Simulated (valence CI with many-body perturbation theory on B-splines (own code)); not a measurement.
Results of a calculation; reference values are marked as such.
**Level structure of Th LXXVI**

Method: relativistic CI+MBPT: five valence electrons over a frozen Dirac-Fock core [Ne], a basis of 9 s, 9 p, 8 d, 6 f, 3 g, 1 h functions for each j, with the one-electron correlation potential Σ1, the two-electron term Σ2, the three-electron term Σ3, Breit, model QED; selected CI, second order for the rest, scaled by the run's own slope (own B-spline code, finite nucleus).

No measured spectrum was set against this ion. As an estimate, large intervals hold to a few tenths of a per cent, small ones and those within an open d or f shell to about a per cent. Among the levels kept, up to 1200 cm⁻¹ of a level comes from second order outside the variational space, and about a tenth of that is noise between levels of different J, which matters for small intervals.

Levels 1 to 32 of 32, with energies above the lowest level, (3s^2 3p1/2^2 3p3/2) J=3/2. "Leading %" is the weight of the configuration and term that name the level; weights of strongly mixed levels are sums over their largest components and can fall short, so below about 35 % the name and the second component can differ from the true leading terms, or belong to a minority configuration. In the jj column 3d3/2^4 stands for four electrons in 3d with j = 3/2.

```tsv
No.	Configuration	Term	J	E (Ry)	Leading %	g	Leading jj	Second component
1	3s2 3p3	2P°	3/2	0.00	49	1.323	3s^2 3p1/2^2 3p3/2 (100 %)	27 % 3s2 3p3 2D°
2	3s2 3p2 3d	2D	3/2	21.76	43	0.774	3s^2 3p1/2^2 3d3/2 (100 %)	32 % 3s2 3p2 3d 4F
3	3s2 3p2 3d	2D	5/2	37.85	36	1.184	3s^2 3p1/2^2 3d5/2 (100 %)	19 % 3s2 3p2 3d 4D
4	3s2 3p3	4S°	3/2	66.83	55	1.448	3s^2 3p1/2 3p3/2^2 (100 %)	44 % 3s2 3p3 2D°
5	3s2 3p3	2D°	5/2	67.87	100	1.178	3s^2 3p1/2 3p3/2^2 (100 %)	
6	3s2 3p3	2P°	1/2	69.35	99	0.636	3s^2 3p1/2 3p3/2^2 (99 %)	
7	3s 3p4	4P	5/2	84.62	64	1.439	3s 3p1/2^2 3p3/2^2 (93 %)	29 % 3s 3p4 2D
8	3s 3p4	2P	3/2	87.01	28	1.122	3s 3p1/2^2 3p3/2^2 (54 %)	18 % 3s 3p4 2D
9	3s 3p4	2S	1/2	87.52	51	1.893	3s 3p1/2^2 3p3/2^2 (78 %)	20 % 3s 3p4 4P
10	3s2 3p2 3d	4F	5/2	88.25	47	0.955	3s^2 3p1/2 3p3/2 3d3/2 (98 %)	43 % 3s2 3p2 3d 2F
11	3s2 3p2 3d	4D	1/2	88.63	76	0.295	3s^2 3p1/2 3p3/2 3d3/2 (96 %)	14 % 3s2 3p2 3d 2P
12	3s2 3p2 3d	4F	3/2	88.75	27	0.909	3s^2 3p1/2 3p3/2 3d3/2 (85 %)	27 % 3s2 3p2 3d 4D
13	3s2 3p2 3d	2G	7/2	89.36	56	1.000	3s^2 3p1/2 3p3/2 3d3/2 (99 %)	25 % 3s2 3p2 3d 2F
14	3s2 3p2 3d	2D	5/2	92.33	37	1.134	3s^2 3p1/2 3p3/2 3d3/2 (95 %)	25 % 3s2 3p2 3d 2F
15	3s2 3p2 3d	2P	1/2	93.55	34	1.656	3s^2 3p1/2 3p3/2 3d3/2 (83 %)	27 % 3s2 3p2 3d 4P
16	3s2 3p2 3d	2D	3/2	93.83	24	1.196	3s^2 3p1/2 3p3/2 3d3/2 (69 %)	19 % 3s2 3p2 3d 4P
17	3s2 3p2 3d	4D	7/2	103.04	48	1.295	3s^2 3p1/2 3p3/2 3d5/2 (100 %)	36 % 3s2 3p2 3d 4F
18	3s2 3p2 3d	2G	9/2	104.20	65	1.168	3s^2 3p1/2 3p3/2 3d5/2 (100 %)	35 % 3s2 3p2 3d 4F
19	3s2 3p2 3d	2P	3/2	104.34	47	1.310	3s^2 3p1/2 3p3/2 3d5/2 (99 %)	23 % 3s2 3p2 3d 4P
20	3s2 3p2 3d	2F	5/2	104.66	40	1.098	3s^2 3p1/2 3p3/2 3d5/2 (99 %)	23 % 3s2 3p2 3d 2D
21	3s 3p3 3d	4D°	5/2	106.05	29	1.232	3s 3p1/2^2 3p3/2 3d3/2 (97 %)	16 % 3s 3p3 3d 6D°
22	3s 3p3 3d	4D°	3/2	106.23	29	1.211	3s 3p1/2^2 3p3/2 3d3/2 (97 %)	19 % 3s 3p3 3d 6D°
23	3s2 3p2 3d	2D	5/2	106.24	40	1.284	3s^2 3p1/2 3p3/2 3d5/2 (98 %)	39 % 3s2 3p2 3d 4P
24	3s 3p3 3d	4P°	1/2	106.50	47	2.269	3s 3p1/2^2 3p3/2 3d3/2 (98 %)	25 % 3s 3p3 3d 6D°
25	3s2 3p2 3d	2F	7/2	106.55	67	1.126	3s^2 3p1/2 3p3/2 3d5/2 (99 %)	17 % 3s2 3p2 3d 4F
26	3s 3p3 3d	2F°	7/2	107.12	26	1.206	3s 3p1/2^2 3p3/2 3d3/2 (98 %)	22 % 3s 3p3 3d 4F°
27	3s2 3p2 3d	2D	3/2	107.38	59	0.931	3s^2 3p1/2 3p3/2 3d5/2 (99 %)	23 % 3s2 3p2 3d 2P
28	3s2 3p2 3d	2P	1/2	107.67	55	1.217	3s^2 3p1/2 3p3/2 3d5/2 (98 %)	38 % 3s2 3p2 3d 2S
29	3s 3p3 3d	2D°	3/2	108.69	20	1.007	3s 3p1/2^2 3p3/2 3d3/2 (82 %)	12 % 3s 3p3 3d 4D°
30	3s2 3p 3d2	4G°	5/2	109.32	22	0.832	3s 3p1/2^2 3p3/2 3d3/2 (57 %)	16 % 3s 3p3 3d 2F°
31	3s 3p3 3d	4D°	1/2	110.00	39	0.543	3s 3p1/2^2 3p3/2 3d3/2 (83 %)	26 % 3s 3p3 3d 2P°
32	3s2 3p 3d2	4G°	5/2	111.77	29	0.828	3s^2 3p1/2 3d3/2^2 (56 %)	21 % 3s2 3p 3d2 2F°
```

The ionisation energy to 3s2 3p2 3P_0 of the next ion comes out as 9695.5 eV (NIST: 9690 ± 100 eV (theoretical)). All 32 levels together are meant to be complete up to 114.40 Ry.

The calculation behind this took 38 s of wall time on one thread of Arm Neoverse V1. The host was shared with other jobs, which can slow a run.
